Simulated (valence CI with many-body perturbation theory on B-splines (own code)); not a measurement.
The numbers below are computed, except where a source is named.
## From CI to CI+MBPT in Lr LXXXVIII

Level of theory: relativistic CI+MBPT: six valence electrons over a frozen Dirac-Fock core [Ne], a basis of 9 s, 9 p, 8 d, 6 f, 3 g, 1 h functions for each j, with the one-electron correlation potential Σ1, the two-electron term Σ2, the three-electron term Σ3, Breit, model QED; selected CI, second order for the rest, scaled by the run's own slope (own B-spline code, finite nucleus).

The last digits are not significant, and no measured levels were compared; by estimate large intervals hold to a few tenths of a per cent, small ones and those within an open d or f shell to about a per cent. Among the levels kept, up to 1400 cm⁻¹ of a level comes from second order outside the variational space, and about a tenth of that is noise between levels of different J, which matters for small intervals.

Each rung adds one term. CI alone is the Dirac-Coulomb CI over the frozen core; QED comes last and gives the full result, which names the levels. Energies are above (3s^2 3p1/2^2 3p3/2^2) J=2 on the same rung, in × 10³ cm⁻¹.

Levels are named by their leading jj configuration (3d3/2^4 stands for four electrons in 3d with j = 3/2), which in mixed levels can hold well under half, so a name can repeat and another be missing. Letters in brackets count levels of one name in rising energy.

| Level | CI alone | + Σ1 | + Σ2 | + Σ3 | + Breit | Full |
| --- | --- | --- | --- | --- | --- | --- |
| (3s^2 3p1/2^2 3p3/2^2) J=0 | 234.20 | 234.20 | 233.92 | 233.44 | 247.42 | 247.34 |
| (3s^2 3p1/2^2 3p3/2 3d3/2) J=2 | 2970.5 | 2967.5 | 2963.6 | 2960.2 | 2959.7 | 2925.6 |
| (3s^2 3p1/2^2 3p3/2 3d3/2) J=3 | 3091.7 | 3088.7 | 3084.9 | 3081.2 | 3068.4 | 3034.3 |
| (3s^2 3p1/2^2 3p3/2 3d3/2) J=1 | 3082.5 | 3079.5 | 3075.2 | 3071.5 | 3074.4 | 3040.3 |
| (3s^2 3p1/2^2 3p3/2 3d3/2) J=0 | 3071.2 | 3068.2 | 3064.8 | 3061.5 | 3079.0 | 3044.8 |
| (3s^2 3p1/2^2 3p3/2 3d5/2) J=4 | 6037.1 | 6037.0 | 6034.0 | 6030.0 | 5959.3 | 5932.0 |
| (3s^2 3p1/2^2 3d3/2^2) J=2 | 6069.6 | 6063.7 | 6056.1 | 6048.8 | 6048.6 | 5980.4 |
| (3s^2 3p1/2^2 3p3/2 3d5/2) J=2 | 6145.7 | 6145.6 | 6140.9 | 6136.4 | 6076.2 | 6048.7 |
| (3s^2 3p1/2^2 3p3/2 3d5/2) J=3 | 6362.2 | 6362.1 | 6355.6 | 6349.4 | 6283.4 | 6256.0 |
| (3s^2 3p1/2^2 3d3/2^2) J=0 | 6368.9 | 6362.9 | 6355.9 | 6348.0 | 6373.5 | 6305.4 |
| (3s^2 3p1/2^2 3p3/2 3d5/2) J=1 | 6493.5 | 6493.4 | 6487.7 | 6481.2 | 6433.9 | 6406.4 |
| (3s^2 3p1/2^2 3d3/2 3d5/2) J=3 | 9208.2 | 9205.1 | 9196.3 | 9187.9 | 9123.8 | 9062.2 |
| (3s^2 3p1/2^2 3d3/2 3d5/2) J=2 | 9337.2 | 9334.2 | 9325.4 | 9316.6 | 9256.8 | 9195.2 |
| (3s^2 3p1/2^2 3d3/2 3d5/2) J=4 | 9404.4 | 9401.3 | 9392.8 | 9383.7 | 9298.6 | 9237.0 |
| (3s^2 3p1/2^2 3d3/2 3d5/2) J=1 | 9393.3 | 9390.3 | 9381.2 | 9372.4 | 9334.7 | 9273.1 |
| (3s^2 3p1/2^2 3d5/2^2) J=4 | 12451 | 12451 | 12441 | 12431 | 12298 | 12244 |
| (3s^2 3p1/2^2 3d5/2^2) J=2 | 12557 | 12557 | 12547 | 12537 | 12425 | 12370 |
| (3s^2 3p1/2^2 3d5/2^2) J=0 | 12847 | 12846 | 12838 | 12828 | 12744 | 12689 |
| (3s^2 3p1/2 3p3/2^3) J=1 | 15067 | 15071 | 15076 | 15075 | 14917 | 14918 |
| (3s^2 3p1/2 3p3/2^3) J=2 | 15180 | 15185 | 15189 | 15188 | 15018 | 15020 |
| (3s 3p1/2^2 3p3/2^3) J=2 | 17647 | 17648 | 17649 | 17650 | 17574 | 17478 |
| (3s^2 3p1/2 3p3/2^2 3d3/2) J=1 [a] | 17789 | 17790 | 17792 | 17790 | 17661 | 17610 |
| (3s^2 3p1/2 3p3/2^2 3d3/2) J=2 [a] | 17915 | 17916 | 17917 | 17914 | 17745 | 17709 |
| (3s^2 3p1/2 3p3/2^2 3d3/2) J=0 | 17929 | 17930 | 17932 | 17928 | 17761 | 17728 |
| (3s^2 3p1/2 3p3/2^2 3d3/2) J=3 [a] | 18017 | 18018 | 18019 | 18015 | 17826 | 17794 |
| (3s^2 3p1/2 3p3/2^2 3d3/2) J=1 [b] | 18003 | 18004 | 18004 | 18001 | 17873 | 17812 |
| (3s^2 3p1/2 3p3/2^2 3d3/2) J=4 | 18102 | 18104 | 18105 | 18101 | 17896 | 17863 |
| (3s^2 3p1/2 3p3/2^2 3d3/2) J=2 [b] | 18267 | 18269 | 18268 | 18264 | 18093 | 18059 |
| (3s^2 3p1/2 3p3/2^2 3d3/2) J=3 [b] | 18465 | 18466 | 18463 | 18458 | 18277 | 18244 |
| (3s^2 3p1/2 3p3/2^2 3d3/2) J=2 [c] | 18589 | 18590 | 18585 | 18580 | 18426 | 18382 |
| (3s^2 3p1/2 3p3/2^2 3d3/2) J=1 [c] | 18668 | 18669 | 18665 | 18660 | 18507 | 18469 |

Question: How does the ionisation energy move along the ladder, and which term matters most?

Answer: CI alone 13112, + Σ1 13113, + Σ2 13114, + Σ3 13112, + Breit 13098, + QED 13094 eV. The largest step is Breit, -15 eV. NIST lists 13090 ± 250 eV (theoretical).

Timing: the run behind this took 8.7 min of wall time on one thread of Intel Xeon at 2.3 GHz. The host was shared, so the time is rough.
